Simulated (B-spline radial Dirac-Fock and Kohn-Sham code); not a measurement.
Level of theory: multi-electron Dirac-Fock with separately optimised hole states, Breit and Lamb-shift corrections added in first order; a B-spline atomic structure program. The model has no electron correlation.

**Question.** An atom or ion in its tabulated ground configuration has these computed binding energies (the last is its least bound level). Which is it?

```
level  binding energy (eV)
    K             106057.4
   L1              25195.5
   L2              24584.6
   L3              21768.5
```

**Answer.** Rn⁷⁶⁺: Z = 86 with 10 electrons, [He] 2s2 2p6. The hydrogen-like estimate √(E/Ry) = 88.3 for the K level lies 2.3 above Z (screening lowers it, relativity raises it); the outermost level, at 21768.5 eV, fixes the charge.

**Question.** An atom or ion in its tabulated ground configuration has these computed binding energies (the last is its least bound level). Which is it?

```
level  binding energy (eV)
   1s             100772.7
2p3/2              16988.5
   3s               6777.8
3d3/2               5317.4
   4s               3099.2
4p3/2               2746.4
   4d               2510.5
```

**Answer.** Rn⁴⁷⁺: Z = 86 with 39 electrons, [Kr] 4d3. The hydrogen-like estimate √(E/Ry) = 86.1 for the K level lies 0.1 above Z (screening lowers it, relativity raises it); the outermost level, at 2510.5 eV, fixes the charge.

**Question.** An atom or ion in its tabulated ground configuration has these computed binding energies (the last is its least bound level). Which is it?

```tsv
level	binding energy (eV)
2p3/2	21700.1
3s	7791.9
3p3/2	5907.4
3d3/2	5236.7
4f7/2	939.0
5d5/2	461.1
5f	310.2
```

**Answer.** Md¹⁶⁺: Z = 101 with 85 electrons, [Xe] 4f14 5d10 5f5 6s2.
